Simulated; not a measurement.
Polarisability of the radon ion Rn8+, [Xe] 4f14 5d10, at imaginary frequency. Calculated with a radial shooting solver on a logarithmic mesh with Libxc functionals: non-relativistic Kohn-Sham, LB94 model potential, spin-polarised, spherical densities, point nucleus; relativity is left out, which matters for an element this heavy. Response by self-consistent Sternheimer equations with the Hartree and adiabatic LDA kernel.

w (hartree),alpha1(iw) (bohr^3),alpha2(iw) (bohr^5)
0.00266,1.465,2.067
0.0143,1.465,2.067
0.0360,1.465,2.067
0.0697,1.464,2.066
0.118,1.463,2.063
0.186,1.459,2.058
0.280,1.453,2.047
0.413,1.439,2.023
0.605,1.411,1.977
0.892,1.353,1.889
1.35,1.237,1.726
2.12,1.017,1.452
3.59,0.6712,1.037
6.94,0.3042,0.5150
17.5,0.08249,0.1216

Static values: alpha1 = 1.465 bohr^3 (0.2171 angstrom^3; uncoupled 2.226), alpha2 = 2.067 bohr^5, alpha3 = 4.579 bohr^7. C6 = 5.415, C8 = 39.42, triple-dipole C9 = 5.737 atomic units. One-pole (London) frequency 4 C6 / (3 alpha1^2) = 3.365 hartree, against 5.866 for minus the highest occupied eigenvalue.

Cost: the calculation behind this took 1.2 s of wall time on one thread (processor not recorded).
